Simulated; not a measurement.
The francium ion Fr21+, 66 electrons, occupied as [Kr] 4d10 4f14 5s2 5p4. Calculated with a radial shooting solver on a logarithmic mesh with Libxc functionals: scalar-relativistic Kohn-Sham, r2SCAN, spin-polarised, spherical densities, finite nucleus; open shells are filled with parallel spins first (spin-orbit coupling, left out, can overturn this in heavy ions); meta-GGA in the generalised Kohn-Sham scheme; Fermi nuclear charge, rms radius 5.6951 fm.

Normalised radial functions P(r) = r R(r), r in bohr:

```
   r/bohr * 5s up, o 5s down, + 5p up (the largest magnitude, 1.45, reaches the edge; | marks zero, & curves that meet)
0.0005785                             + &
0.0006627                             + &
0.0007532                             + &
 0.000863                             + &
0.0009808                             + &
 0.001124                             +  &
 0.001277                             +  &
 0.001463                             +  &
 0.001663                             +  &
 0.001905                             +   &
 0.002165                             +   &
 0.002481                             +   &
  0.00282                             +   &
  0.00323                             |+   &
 0.003672                             |+   &
 0.004207                             |+   &
 0.004781                             |+   &
 0.005477                             |+   &
 0.006225                             | +  &
 0.007132                             | +  &
 0.008106                             | +  &
 0.009287                             |  +&
  0.01056                             |  +&
  0.01209                             |  &+
  0.01374                             | & +
  0.01575                             |&   +
   0.0179                            &|     +
   0.0205                           & |     +
   0.0233                         &   |      +
   0.0267                        &    |      +
  0.03035                      &      |       +
  0.03477                     &       |       +
  0.03951                     &       |      +
  0.04527                     &       |     +
  0.05145                       &     |   +
  0.05895                         &   | +
    0.067                            &|
  0.07676                         +   |  &
  0.08724                      +      |      &
  0.09995                    +        |         &
   0.1136                  +          |          &
   0.1301                   +         |          &
   0.1479                     +       |       &
   0.1695                          +  | &
   0.1926                         &   | +
   0.2207                  o*         |       +
   0.2508              &              |            +
   0.2873             &               |              +
   0.3266                &            |             +
   0.3741                       &     |        +
   0.4252                             | + &
   0.4872                     +       |             &
   0.5537            +                |                     &
   0.6344      +                      |                          &
    0.721   +                         |                          &
    0.826    +                        |                      &
   0.9388        +                    |                 &
    1.076              +              |           &
    1.222                    +        |      &
    1.401                        +    |  &
    1.592                           + |&
    1.824                            +&
    2.073                             &
    2.375                             &
```

5s up: eigenvalue -663.76 eV, 4 radial nodes at r = 0.0170, 0.0691, 0.179, 0.406 bohr, <r> = 0.705 bohr, 90 % of the charge inside 0.985 bohr. 5s down: eigenvalue -657.67 eV, 4 radial nodes at r = 0.0170, 0.0691, 0.178, 0.406 bohr, <r> = 0.703 bohr, 90 % of the charge inside 0.984 bohr. 5p up: eigenvalue -573.38 eV, 3 radial nodes at r = 0.0641, 0.184, 0.436 bohr, <r> = 0.766 bohr, 90 % of the charge inside 1.07 bohr.

Run time: the run behind this took 0.25 s (wall time) on one thread (processor not recorded).
